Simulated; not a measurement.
Computed with an electronic-structure code on PBE0-D4/def2-TZVP structures; ΔE is electronic, products minus reactants. CBS: MP2 limit from def2 TZ/QZ plus the TZ coupled-cluster correction, frozen cores. DFT in def2-TZVPP. For Se outer-core shells are correlated without core-valence functions, which leaves a few kJ/mol of doubt a bond. Scalar relativity is left out up to krypton. Each species was taken in one conformer, which may not be the lowest.

Consider the formal exchange of groups at the Se–Si bond: `C[Si]1([SeH])CO1` + `COCF` → `COC(F)[SeH]` + `C[SiH]1CO1`.

```tsv
level	ΔE (kJ/mol)
r2SCAN-D4	126.1
r2SCAN	125.7
PBE0	127.1
CCSD(T)/def2-TZVPP	125.1
```

**Question.** What does CCSD(T)/CBS give? (Best estimate.)

**Answer.** Computed: +128.7 kJ/mol. The listed levels differ from it by -2.6, -3.0, -1.6, -3.6 kJ/mol.

Largest T1 diagnostic among the species: 0.013.

From PBE to PBE0 (25 % exact exchange), in def2-TZVPP and without D4, ΔE moves by +6.3 kJ/mol. The D4 term adds +3.1 kJ/mol with B3LYP and +1.8 kJ/mol with PBE0; it sums over pairs of atoms, weighted by their polarisabilities, and B3LYP, whose exchange is more repulsive, gets the larger term.

B3LYP here is the variant with VWN-RPA as its local correlation; programs differ in this.

CCSD(T)/CBS has its own doubt, a few kJ/mol and more with outer-core shells, so smaller differences from it don't rank the levels.

Wall-clock times of runs on species here (9 to 11 atoms): PBE0-D4/def2-TZVPP single point (4 runs), 1.4 to 16 s each; CCSD(T)/def2-TZVPP single point (4 runs), 43 s to 7 min each. They ran on 2 to 4 threads of various Arm Neoverse and Intel Xeon processors. The hosts were shared, so the times are rough. The program was a development build.
